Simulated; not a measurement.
```yaml
crystal:
  periodic: [false, false, false]
  atoms:
    - {symbol: N, position_ang: [0.398235, -1.138440, 1.809282]}
    - {symbol: C, position_ang: [0.131789, -0.358490, 0.699788]}
    - {symbol: C, position_ang: [0.281414, -0.844035, -0.596745]}
    - {symbol: C, position_ang: [0.053969, 0.006930, -1.662074]}
    - {symbol: C, position_ang: [-0.315366, 1.319727, -1.412849]}
    - {symbol: N, position_ang: [-0.462806, 1.797128, -0.181735]}
    - {symbol: C, position_ang: [-0.245745, 0.981916, 0.835547]}
    - {symbol: H, position_ang: [0.310341, -2.132461, 1.678368]}
    - {symbol: H, position_ang: [-0.016746, -0.823742, 2.670803]}
    - {symbol: H, position_ang: [0.576305, -1.875348, -0.763128]}
    - {symbol: Xx, position_ang: [0.162523, -0.346541, -2.680722]}
    - {symbol: H, position_ang: [-0.500714, 2.011269, -2.228748]}
    - {symbol: H, position_ang: [-0.373188, 1.402075, 1.832212]}
basis:
  gaussian: {orbitals: "6-31++G**"}
hamiltonian: {xc: {name: r2SCAN0}}
accuracy: high
output: {forces: true}
```

```sh
$ dft run in.yaml --threads 2 --pin off --events-out ev --progress --plain --max-ram 32768MiB --backend cpu
```

Output, abridged:

```
Error: YAML parse error: error: line 14 column 16: `Xx` is not an element symbol (H … Og, case-exact)
12 |     - {symbol: H, position_ang: [-0.016746, -0.823742, 2.670803]}
13 |     - {symbol: H, position_ang: [0.576305, -1.875348, -0.763128]}
14 |     - {symbol: Xx, position_ang: [0.162523, -0.346541, -2.680722]}
15 |     - {symbol: H, position_ang: [-0.500714, 2.011269, -2.228748]}
16 |     - {symbol: H, position_ang: [-0.373188, 1.402075, 1.832212]}
```

(1) What is wrong with this run?

Answers

(1) An element symbol is wrong. The program refused the input.
